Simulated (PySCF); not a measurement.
Spectra and structures to be paired. Theory: TDDFT PBE0/def2-SVPD, vertical, gas phase, core orbitals frozen in the response (PySCF). Geometries: GFN2-xTB; one conformer of each isolated species. Triplets are in the Tamm–Dancoff approximation.

A. `FC(F)(F)CN[SiH3]`
B. `C#C/C=C1C=C/1C`
C. `CCC(F)(F)S(=O)(=O)Cl`

Lowest singlet levels (six at most, fewer where fewer were computed) with oscillator strengths:

1. 4.12 eV (f 0.015); 5.27 eV (f 0.000); 5.52 eV (f 0.001); 5.60 eV (f 0.466); 5.98 eV (f 0.000); 6.14 eV (f 0.000); T1 3.28 eV
2. 5.89 eV (f 0.005); 6.34 eV (f 0.101); 6.59 eV (f 0.032); 6.67 eV (f 0.001); 7.57 eV (f 0.022); 7.75 eV (f 0.066); T1 5.21 eV
3. 6.18 eV (f 0.004); 7.14 eV (f 0.026); 7.26 eV (f 0.006); 7.69 eV (f 0.017); 7.79 eV (f 0.021); 7.98 eV (f 0.007); T1 5.87 eV

Question: Match each spectrum to its molecule.

Answer: 1 = B, 2 = C, 3 = A.
- A: S1 at 6.18 eV, HOMO→LUMO (98%); Löwdin shares by element: HOMO nitrogen 55%, silicon 11%, carbon 9% or more, hydrogen 7% or more (atoms not listed hold the other 18%); LUMO silicon 33%, hydrogen 19% or more, carbon 9% or more (atoms not listed hold the other 40%); HOMO -7.48 and LUMO 0.10 eV.
- B: S1 at 4.12 eV, HOMO→LUMO (99%); Löwdin shares by element: HOMO carbon 77% or more (atoms not listed hold the other 23%); LUMO carbon 78% or more, hydrogen 8% or more; HOMO -5.68 and LUMO -0.54 eV; point group Cs, 3 of its 6 listed states under f = 0.0005.
- C: S1 at 5.89 eV, HOMO→LUMO (84%), HOMO-1→LUMO (14%); Löwdin shares by element: HOMO oxygen 49%, chlorine 39%; LUMO chlorine 42%, sulfur 26%, carbon 9% or more, oxygen 8% or more (atoms not listed hold the other 15%); HOMO -9.40 and LUMO -1.93 eV.

Timing: 3 timed runs behind this (TDDFT PBE0/def2-SVPD; inputs of 13 to 14 atoms) took 48 to 75 s of wall time each, on one thread of Arm Neoverse N1 or Arm Neoverse V1 (where recorded). Some hosts were shared with other jobs.
